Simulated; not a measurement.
Species: Rf2+. Configuration: [Rn] 5f14 7s2. All-electron calculation, scalar-relativistic Kohn-Sham, LDA (Slater exchange, Perdew-Wang correlation), spin-polarised, spherical densities, finite nucleus; Fermi nuclear charge, rms radius 5.95 fm (estimated from 0.836 A^(1/3) + 0.57 fm). Program: a radial shooting solver on a logarithmic mesh with Libxc functionals.

Unscreened Slater integrals over Kohn-Sham orbitals (hartree). They are taken over the spin-up orbitals.

integral      value
F0(7s,7s)   0.32016
F0(7s,5f)   0.40460
G3(7s,5f)  0.021448
F0(7s,6p)   0.38615
G1(7s,6p)  0.046198
F0(7s,6s)   0.39730
G0(7s,6s)  0.017173
F0(5f,5f)   0.97082
F2(5f,5f)   0.48384
F4(5f,5f)   0.31746
F6(5f,5f)   0.23380
F0(5f,6p)   0.72233
F2(5f,6p)   0.30272
G2(5f,6p)   0.17763
G4(5f,6p)   0.13404
F0(5f,6s)   0.85305
G3(5f,6s)   0.24982
F0(6p,6p)   0.62456
F2(6p,6p)   0.34169
F0(6p,6s)   0.68880
G1(6p,6s)   0.41289
F0(6s,6s)   0.78942

The calculation behind this took 0.32 s of wall time on one thread (processor not recorded).
